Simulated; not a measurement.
`[SiH3][CH2][SnH2][Cl]` + H₂ → `[Cl][SnH3]` + `C[SiH3]`  (hydrogenolysis of the Sn–C bond)

Program: an electronic-structure code. Geometries: PBE0-D4/def2-TZVP. ΔE: electronic, gas phase. CCSD(T)/CBS is the MP2 limit (def2-TZVPP, def2-QZVPP) plus CCSD(T) − MP2 in def2-TZVPP, frozen cores. This one scheme is used for every species. Functionals use def2-TZVPP. def2 core potentials past Kr. For Sn outer-core shells are correlated without core-valence functions, which leaves a few kJ/mol of doubt a bond. One conformer a species, not always the lowest.

`[SiH3][CH2][SnH2][Cl]`:

Cartesian coordinates in Å:
```
Si 0.155 1.060 -1.293
C -0.062 0.706 0.531
Sn 0.044 -1.361 1.049
Cl -1.708 -2.398 -0.102
H -0.930 0.423 -2.080
H 0.140 2.526 -1.548
H 1.462 0.516 -1.751
H 0.714 1.220 1.107
H -1.031 1.071 0.881
H 1.473 -2.112 0.502
H -0.257 -1.651 2.702
```

H₂:

Z-matrix (Å, degrees):
```
H
H 1 0.746
```

`[Cl][SnH3]`:

Cartesian coordinates in Å:
```
Cl 0.879 0.142 -1.956
Sn -0.076 -0.012 0.168
H 0.711 -1.304 0.944
H -1.731 -0.307 -0.081
H 0.217 1.482 0.925
```

`C[SiH3]`:

```xyz
8

C     0.006    0.261   -0.952
Si   -0.005   -0.233    0.852
H    -0.991    0.163   -1.387
H     0.689   -0.372   -1.523
H     0.327    1.298   -1.068
H    -0.938    0.628    1.628
H     1.354   -0.098    1.443
H    -0.441   -1.648    1.007
```

```csv
level,ΔE (kcal/mol),difference from CCSD(T)/CBS
PBE-D4,-6.0,-1.9
r2SCAN-D4,-6.6,-2.5
PBE0-D4,-6.9,-2.8
ωB97M-V,-6.9,-2.8
PBE,-8.2,-4.1
CCSD/def2-TZVPP,-7.1,-3.0
MP2/def2-QZVPP,-2.2,1.9
SCS-MP2/def2-QZVPP,-4.4,-0.3
HF/CBS(def2),-13.4,-9.3
CCSD/CBS(def2),-5.6,-1.5
CCSD(T)/CBS,-4.1,0
```

Largest T1 diagnostic among the species: 0.012.

The D4 term adds +3.6 kcal/mol with B3LYP and +2.1 kcal/mol with PBE0; it sums over pairs of atoms, weighted by their polarisabilities, and B3LYP, whose exchange is more repulsive, gets the larger term. In def2-TZVPP, CCSD(T) changes the Hartree–Fock value by +7.9 kcal/mol (the triples alone add +1.5 kcal/mol) and MP2 changes it by +10.4 kcal/mol.

B3LYP here is the variant with VWN-RPA as its local correlation; programs differ in this.

CCSD(T)/CBS has its own doubt, a few kJ/mol and more with outer-core shells, so smaller differences from it don't rank the levels.

Wall-clock times of runs on species here (2 to 11 atoms): CCSD(T)/def2-QZVPP single point, 0.15 s on 2 threads; PBE-D4/def2-TZVPP single point (4 runs), 0.1 to 3.1 s each on 2 to 4 threads; B97M-V/def2-TZVPP single point (3 runs), 0.15 to 2.7 s each on 2 to 4 threads; wB97M-V/def2-TZVPP single point (4 runs), 0.15 to 16 s each on 2 to 4 threads; CCSD(T)/def2-TZVPP single point (4 runs), 0.1 s to 4.2 min each on 2 to 4 threads; MP2/def2-QZVPP single point (2 runs), 4.4 to 27 s each on 2 to 4 threads. They ran on Arm Neoverse V1 or Arm Neoverse V2 (where recorded). Some hosts were shared, and the program was a development build.
